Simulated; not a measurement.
Someone meant to run CCSD/STO-3G on C$_{3}$H$_{9}$Al, charge -1, doublet, geometry from GFN2-xTB (such geometries of metal compounds can be far from the true shape) (a state made from the parent by changing its charge; the spin is typed, not shown lowest) (a gas-phase anion, which may not be bound at this level).

Input for the program:
Input:
```yaml
crystal:
  periodic: [false, false, false]
  atoms:
    - {symbol: Al, position_ang: [-0.31345568, 0.26070650, 0.46689355]}
    - {symbol: C, position_ang: [-1.20837662, -1.44885398, -0.32477592]}
    - {symbol: H, position_ang: [-0.65953292, -1.91921404, -1.15429636]}
    - {symbol: H, position_ang: [-2.21794573, -1.24969512, -0.71502619]}
    - {symbol: H, position_ang: [-1.33776513, -2.24023004, 0.42899583]}
    - {symbol: C, position_ang: [-0.03834955, 1.50164128, -1.18677467]}
    - {symbol: H, position_ang: [0.51711093, 1.04796697, -2.02116991]}
    - {symbol: H, position_ang: [0.51066905, 2.42102643, -0.93280851]}
    - {symbol: H, position_ang: [-0.99227817, 1.84111055, -1.61801717]}
    - {symbol: C, position_ang: [1.61529581, -0.35933302, 0.96256457]}
    - {symbol: H, position_ang: [2.24295330, 0.47155375, 1.31874227]}
    - {symbol: H, position_ang: [2.18010805, -0.82353158, 0.14032435]}
    - {symbol: H, position_ang: [1.62018668, -1.09889706, 1.77755562]}
basis:
  gaussian:
    orbitals: STO-3G
total_charge: -1
magnetization: {spin_polarized: true, initial_magnetization: 1}
correlation: {method: ccsd}
accuracy: tight
```

The log (banner, timings and long lists left out):

```
Error: YAML parse error: error: line 23 column 1: unknown variant `tight`, expected one of low, medium, high
  --> <input>:23:1
   |
21 | magnetization: {spin_polarized: true, initial_magnetization: 1}
22 | correlation: {method: ccsd}
23 | accuracy: tight
   | ^ unknown variant `tight`, expected one of low, medium, high
```

Task: Why isn't this the intended calculation, and what should change?

Result: accuracy has a value that isn't offered. The program stops before any SCF cycle: `Error: YAML parse error: error: line 23 column 1: unknown variant 'tight', expected one of low, medium, high`. Mend: low, medium or high.
```diff
 correlation: {method: ccsd}
-accuracy: tight
```
The mended run converges to -356.53535 Eh.
